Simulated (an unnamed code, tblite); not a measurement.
Forces on trans-NiH2(CO)2 (C2H2NiO2) at its PBE-D4/def2-SVP geometry. Charge 0, multiplicity 1.

The xTB rows come from tblite.

GFN2-xTB (tblite), largest force 2.48 eV/Å:

```xyz
7
positions Å, forces eV/Å
Ni    0.001    0.000   -0.009    0.002    0.002    0.020
H     1.316    0.663    0.324   -0.234   -0.118   -0.056
C     0.770   -1.573    0.089    0.611   -1.255    0.082
O     1.274   -2.607    0.159   -1.084    2.220   -0.150
H    -1.314   -0.663   -0.343    0.232    0.118    0.063
C    -0.770    1.573   -0.088   -0.614    1.256   -0.057
O    -1.276    2.608   -0.133    1.086   -2.222    0.097
```

r2SCAN-D4/def2-TZVP (unnamed code), largest force 1.71 eV/Å:

```
Ni 0.003 0.000 -0.009
H -0.164 -0.083 -0.040
C 0.703 -1.447 0.106
O -0.749 1.537 -0.109
H 0.163 0.082 0.043
C -0.709 1.449 -0.054
O 0.752 -1.539 0.062
```

PBE0-D4/def2-TZVP (unnamed code), largest force 2.75 eV/Å:

```
Ni 0.002 0.000 -0.005
H -0.166 -0.084 -0.039
C 1.200 -2.463 0.168
O -1.147 2.352 -0.163
H 0.165 0.083 0.045
C -1.206 2.466 -0.105
O 1.151 -2.354 0.099
```

Run times: 3 timed runs behind this (inputs of 7 atoms) took up to 7.5 s of wall time each, on 1 to 2 threads of Intel Xeon Platinum 8375C. The hosts were shared with other jobs. The unnamed code was a development build.
